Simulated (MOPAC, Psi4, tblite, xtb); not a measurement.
Dimer F2 ··· ClF (SMILES FF and FCl), singlet at R = 3.22 Å between the centres of mass, closest contact 3.26 Å (a random orientation, not optimised). Geometry in Å and degrees:

```
F
F 1 1.3965
F 2 3.2632 1 83.89
Cl 3 1.6409 2 85.07 1 56.06
```

Levels of theory: GFN2-xTB (tblite); SAPT0/jun-cc-pVDZ, frozen core (Psi4); PBE/def2-TZVP, counterpoise-corrected (Psi4); PBE-D3(BJ)/def2-TZVP, counterpoise-corrected (Psi4); wB97M-V/def2-TZVP, counterpoise-corrected (Psi4); HF/aug-cc-pVTZ, counterpoise-corrected (Psi4); MP2/aug-cc-pVTZ = DF-MP2/aug-cc-pVTZ, frozen core, counterpoise-corrected in Psi4; SCS-MP2/aug-cc-pVTZ = DF-SCS-MP2/aug-cc-pVTZ, frozen core, counterpoise-corrected in Psi4 1.11; MP2/aug-cc-pVDZ = DF-MP2/aug-cc-pVDZ, frozen core, counterpoise-corrected (Psi4 1.11); CCSD/aug-cc-pVDZ = DF-CCSD/aug-cc-pVDZ, frozen core, counterpoise-corrected (Psi4); CCSD(T)/aug-cc-pVDZ = DF-CCSD(T)/aug-cc-pVDZ, frozen core, counterpoise-corrected (Psi4); AM1, restricted, heats of formation (MOPAC); PM3, restricted, heats of formation (MOPAC); GFN1-xTB (xtb).

### Question
What interaction energy does each level give?

### Answer

| method | E_int / kcal/mol |
|---|---|
| wB97M-V/def2-TZVP | -0.39 |
| GFN2-xTB | -0.29 |
| PBE-D3(BJ)/def2-TZVP | -0.28 |
| MP2/aug-cc-pVTZ | -0.27 |
| GFN1-xTB | -0.14 |
| MP2/aug-cc-pVDZ | -0.07 |
| CCSD(T)/aug-cc-pVDZ | -0.05 |
| SCS-MP2/aug-cc-pVTZ | -0.05 |
| CCSD/aug-cc-pVDZ | 0.05 |
| PBE/def2-TZVP | 0.10 |
| SAPT0/jun-cc-pVDZ | 0.24 |
| AM1 | 0.33 |
| PM3 | 0.47 |
| HF/aug-cc-pVTZ | 0.62 |
